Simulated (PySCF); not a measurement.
Vertical ionisation energy: calculation against experiment

These are calculated values, ωB97X-D3(BJ)/ma-def2-TZVP in PySCF (grid level 2) at geometries from PBE0-D3(BJ)/def2-SVP. ωB97X-D3(BJ) is ωB97X-V with D3(BJ) in place of VV10.

| molecule | computed / eV | measured / eV | difference |
| --- | --- | --- | --- |
| `CC(C)=C=O` (C4H6O) | 8.54 | 8.41 | 0.13 |
| `[CH2]CCC` (C4H9•, doublet) | 8.28 | 8.50 | -0.22 |
| 4-fluorophenol, `Oc1ccc(F)cc1` (C6H5FO) | 8.53 | 8.78 | -0.25 |
| 1,2-difluorobenzene, `Fc1ccccc1F` (C6H4F2) | 9.36 | 9.45 | -0.09 |
| `O=Cc1ccc(F)cc1` (C7H5FO) | 9.60 | 9.60 | 0.00 |
| `COCCCl` (C3H7ClO) | 10.19 | 10.05 | 0.14 |
| `C#CCF` (C3H3F) | 10.79 | 10.95 | -0.16 |
| ethyl fluoride, `CCF` (C2H5F) | 12.28 | 12.43 | -0.15 |

Measured values: NIST Chemistry WebBook, evaluated or the median of agreeing entries (photoelectron band maxima). Mean signed difference -0.07 eV, mean absolute 0.14 eV, over these rows.

Problem. What do calculation and experiment give for trifluoroacetic acid, `O=C(O)C(F)(F)F` (C2HF3O2)?

Solution. Computed 11.95 eV, measured 12.00 eV.

Cost: 9 timed runs behind this (inputs of 7 to 14 atoms) needed 2.6 to 41 min of wall time each (median 9.6 min), on one thread of various AMD EPYC, Arm Neoverse and Intel Xeon processors. The hosts were shared, so the times are rough.
